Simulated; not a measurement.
Saddle point of CH₁₅NO₃Si₄, closed shell (CH₁₂O₃Si₄ ([CH3][Si]([O][SiH3])([O][SiH3])[O][SiH3]) + NH₃ → CH₁₁NO₂Si₃ ([CH3][Si]([NH2])([O][SiH3])[O][SiH3]) + SiH₄O ([OH][SiH3]); bonds formed: Si1–N10, O2–H9; bonds broken: Si1–O2, H9–N10), PBE0-D4/def2-TZVP structure:

Si1  (-0.190, 0.635, 0.849)
O2  (0.824, -0.121, -1.025)
Si3  (1.355, -1.402, -1.852)
O4  (-1.079, 1.399, -0.265)
Si5  (-1.140, 1.312, -1.924)
O6  (-0.359, -0.925, 1.251)
Si7  (-0.999, -2.365, 0.790)
C8  (-0.687, 1.509, 2.422)
H9  (1.800, 0.749, -0.136)
N10  (1.623, 1.155, 0.831)
H11  (1.518, -2.608, -0.976)
H12  (0.445, -1.794, -2.968)
H13  (2.704, -1.135, -2.446)
H14  (0.033, 1.938, -2.579)
H15  (-1.442, -0.039, -2.448)
H16  (-2.316, 2.172, -2.245)
H17  (-2.287, -2.548, 1.509)
H18  (-0.063, -3.445, 1.180)
H19  (-1.255, -2.397, -0.671)
H20  (-0.558, 2.593, 2.348)
H21  (-1.746, 1.326, 2.623)
H22  (-0.125, 1.150, 3.288)
H23  (1.768, 2.156, 0.902)
H24  (2.176, 0.685, 1.541)
(Å)

Energies are electronic, without zero-point energy. Barriers and step energies count from the start structure reached by relaxing down the imaginary mode; all methods use the PBE0-D4 structures, on which another method's saddle can fall below an end. Computed with an electronic-structure code (basis: def2-TZVPP, with def2-QZVPP for the basis limit); correlated methods freeze the cores. B3LYP uses VWN-RPA correlation. Extrapolation: Hartree–Fock as exp(−7.88 √X), correlation as X^−2.97.

```csv
method,barrier (kcal/mol),step energy (kcal/mol)
SPW92,23.88,8.08
PBE-D4,31.73,10.47
BLYP-D4,35.59,11.91
r2SCAN-D4,?,12.61
B97M-V,38.62,14.27
PBE0-D4,35.10,11.57
B3LYP-D4,38.25,12.68
r2SCAN0-D4,?,13.05
BHLYP-D4,42.03,14.24
CAM-B3LYP-D4,38.98,12.84
wB97X-V,37.92,13.09
wB97M-V,36.59,13.24
B2PLYP,?,13.68
PBE-QIDH,37.27,13.05
RPA on PBE,38.95,14.24
HF,55.20,17.89
MP2,37.06,13.45
CCSD,41.31,14.51
CCSD(T),38.43,13.86
```

(1) Fill in the withheld barriers. (To be estimated.)

T1 diagnostic: at most 0.013.

Results:

(1) The calculation gives: r2SCAN0-D4 37.49; B2PLYP 40.16; r2SCAN-D4 35.43 kcal/mol. Each is the energy of the saddle less that of the start structure, by the same method.

For comparison, the barrier by CCSD(T) at an estimated basis limit (MP2 extrapolated from triple and quadruple zeta, plus CCSD(T) − MP2 in triple zeta) is 38.21 kcal/mol.

Labels in which every atom is bracketed show which atoms are joined, not bond orders.

For scale, one of the runs: CCSD(T)/def2-TZVPP, 533 basis functions, launched by `dft run in.yaml --threads 4 --pin off --events-out ev --progress --plain --max-ram 66560MiB --backend cuda --devices 0, --max-vram 37GiB`. The run took 3 min on 4 CPU threads of an AMD EPYC 7R13 and a share of one NVIDIA H100 (shared host), with 2.8 GiB of host memory at its peak.
